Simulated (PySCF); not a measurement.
C3H7O (SMILES C[C-](C)O), charge -1, singlet, geometry from GFN2-xTB; M062X/6-31G*, IEF-PCM(acetonitrile) run with PySCF.

The PySCF input:
```python
from pyscf import gto, scf, dft, solvent

mol = gto.M(
    atom='''
O     0.072437    1.403210   -0.197336
C    -0.003743    0.039027    0.514568
H     0.678774    1.903421    0.355744
C    -1.295482   -0.576668   -0.043471
C     1.168255   -0.779392   -0.074952
H    -1.321613   -0.690325   -1.147815
H     1.156039   -0.896331   -1.179742
H    -2.156850    0.037738    0.236541
H     2.129441   -0.318226    0.186784
H    -1.440571   -1.573077    0.391220
H     1.161096   -1.786682    0.359086
''',
    basis='6-31g*',
    charge=-1,
    spin=0,
    verbose=4,
)

mf = dft.RKS(mol)
mf.xc = 'm062x'
mf = mf.PCM()
mf.with_solvent.method = 'IEF-PCM'
mf.with_solvent.eps = 35.688
mf.with_solvent.vdw_scale = 1.4
mf.kernel()
```

Task: What does PySCF print? Leave out banner, timings and long lists.

Result: 
```
PySCF version 2.14.0

[INPUT] verbose = 4
[INPUT] num. atoms = 11
[INPUT] num. electrons = 34
[INPUT] charge = -1
[INPUT] spin (= nelec alpha-beta = 2S) = 0
[INPUT] symmetry False subgroup None
[INPUT] Mole.unit = angstrom
[INPUT] Symbol           X                Y                Z      unit          X                Y                Z       unit  Magmom
[INPUT]  1 O      0.072437000000   1.403210000000  -0.197336000000 AA    0.136886091285   2.651682595251  -0.372910994517 Bohr   0.0
[INPUT]  2 C     -0.003743000000   0.039027000000   0.514568000000 AA   -0.007073244884   0.073750341463   0.972392592465 Bohr   0.0
[INPUT]  3 H      0.678774000000   1.903421000000   0.355744000000 AA    1.282696960476   3.596944389746   0.672258730457 Bohr   0.0
[INPUT]  4 C     -1.295482000000  -0.576668000000  -0.043471000000 AA   -2.448106179304  -1.089744584801  -0.082148284361 Bohr   0.0
[INPUT]  5 C      1.168255000000  -0.779392000000  -0.074952000000 AA    2.207681993654  -1.472837423677  -0.141638752488 Bohr   0.0
[INPUT]  6 H     -1.321613000000  -0.690325000000  -1.147815000000 AA   -2.497486612665  -1.304525186940  -2.169055991668 Bohr   0.0
[INPUT]  7 H      1.156039000000  -0.896331000000  -1.179742000000 AA    2.184597099316  -1.693820106958  -2.229389277647 Bohr   0.0
[INPUT]  8 H     -2.156850000000   0.037738000000   0.236541000000 AA   -4.075855791768   0.071314484489   0.446997707231 Bohr   0.0
[INPUT]  9 H      2.129441000000  -0.318226000000   0.186784000000 AA    4.024060288420  -0.601359985716   0.352970604451 Bohr   0.0
[INPUT] 10 H     -1.440571000000  -1.573077000000   0.391220000000 AA   -2.722284652991  -2.972684702852   0.739298654452 Bohr   0.0
[INPUT] 11 H      1.161096000000  -1.786682000000   0.359086000000 AA    2.194153444328  -3.376339651690   0.678574195166 Bohr   0.0

nuclear repulsion = 123.370976485523
number of shells = 38
number of NR pGTOs = 136
number of NR cGTOs = 70
basis = 6-31g*
ecp = {}

******** <class 'pyscf.solvent._attach_solvent.PCMRKS'> ********
method = PCMRKS
initial guess = minao
damping factor = 0
level_shift factor = 0
DIIS = <class 'pyscf.scf.diis.CDIIS'>
diis_start_cycle = 1
diis_space = 8
diis_damp = 0
SCF conv_tol = 1e-09
SCF conv_tol_grad = None
SCF max_cycles = 50
direct_scf = True
direct_scf_tol = 1e-13
XC library pyscf.dft.libxc version 7.1.2
    S. Lehtola, C. Steigemann, M. J. T. Oliveira, and M. A. L. Marques,  SoftwareX 7, 1–5 (2018)
XC functionals = m062x
    Y. Zhao and D. G. Truhlar,  Theor. Chem. Acc. 120, 215 (2008)
    Y. Zhao and D. G. Truhlar,  Theor. Chem. Acc. 120, 215 (2008)
radial grids:
    Treutler-Ahlrichs [JCP 102, 346 (1995); DOI:10.1063/1.469408] (M4) radial grids

becke partition: Becke, JCP 88, 2547 (1988); DOI:10.1063/1.454033
pruning grids: <function nwchem_prune>
grids dens level: 3
symmetrized grids: False
atomic radii adjust function: <function treutler_atomic_radii_adjust>
small_rho_cutoff = 0
******** <class 'pyscf.solvent.pcm.PCM'> (In testing) ********

WARN: PCM is an experimental feature. It is still in testing.
Features and APIs may be changed in the future.

lebedev_order = 29 (302 grids per sphere)
eps = 35.688
frozen = False
Set gradient conv threshold to 3.16228e-05
Initial guess from minao.
tot grids = 125096
PCM E_diel = -8.57578286699471e-05
Solvent Energy = -8.57578286699471e-05
init E= -193.671562483453
  HOMO = -0.180568568547518  LUMO = 0.0615543696713248  gap/eV = 6.58850
PCM E_diel = -0.0987247033803868
Solvent Energy = -0.0987247033803868
cycle= 1 E= -193.526652531171  delta_E= 0.145  |g|= 0.681  |ddm|=  2.8
  HOMO = -0.0240190342399802  LUMO = 0.199027796420885  gap/eV = 6.06941
PCM E_diel = -0.085525576029571
Solvent Energy = -0.085525576029571
cycle= 2 E= -193.536870662704  delta_E= -0.0102  |g|= 0.715  |ddm|=  1.5
  HOMO = -0.10337503217553  LUMO = 0.173423981654967  gap/eV = 7.53208
PCM E_diel = -0.0895440344804024
Solvent Energy = -0.0895440344804024
cycle= 3 E= -193.636501173517  delta_E= -0.0996  |g|= 0.0622  |ddm|= 0.722
  HOMO = -0.119018871428842  LUMO = 0.1713643610596  gap/eV = 7.90173
PCM E_diel = -0.0898693389002682
Solvent Energy = -0.0898693389002682
cycle= 4 E= -193.637229277682  delta_E= -0.000728  |g|= 0.0338  |ddm|= 0.0938
  HOMO = -0.115632286924345  LUMO = 0.172500787327082  gap/eV = 7.84050
PCM E_diel = -0.0896894049784613
Solvent Energy = -0.0896894049784613
cycle= 5 E= -193.637511292027  delta_E= -0.000282  |g|= 0.00383  |ddm|= 0.0439
  HOMO = -0.116346372807793  LUMO = 0.172244146614246  gap/eV = 7.85295
PCM E_diel = -0.0897171465747544
Solvent Energy = -0.0897171465747544
cycle= 6 E= -193.637518758203  delta_E= -7.47e-06  |g|= 0.00126  |ddm|= 0.0171
  HOMO = -0.116141902230974  LUMO = 0.172195746997541  gap/eV = 7.84607
PCM E_diel = -0.0897133743617604
Solvent Energy = -0.0897133743617604
cycle= 7 E= -193.637519359021  delta_E= -6.01e-07  |g|= 0.000578  |ddm|= 0.00419
  HOMO = -0.116191028906174  LUMO = 0.172213585469268  gap/eV = 7.84789
PCM E_diel = -0.089716575922696
Solvent Energy = -0.089716575922696
cycle= 8 E= -193.637519478557  delta_E= -1.2e-07  |g|= 9.21e-05  |ddm|= 0.00153
  HOMO = -0.116181062972905  LUMO = 0.172215827631743  gap/eV = 7.84768
PCM E_diel = -0.089716579924841
Solvent Energy = -0.089716579924841
cycle= 9 E= -193.63751948384  delta_E= -5.28e-09  |g|= 1.86e-05  |ddm|= 0.000446
  HOMO = -0.116182235477819  LUMO = 0.172215804840745  gap/eV = 7.84771
PCM E_diel = -0.0897165804112188
Solvent Energy = -0.0897165804112188
cycle= 10 E= -193.637519484111  delta_E= -2.71e-10  |g|= 5.46e-06  |ddm|= 8.88e-05
  HOMO = -0.11618288585074  LUMO = 0.172215571129426  gap/eV = 7.84772
PCM E_diel = -0.0897165841542712
Solvent Energy = -0.0897165841542712
Extra cycle  E= -193.637519484126  delta_E= -1.57e-11  |g|= 3.7e-06  |ddm|= 2.37e-05
converged SCF energy = -193.637519484126
```
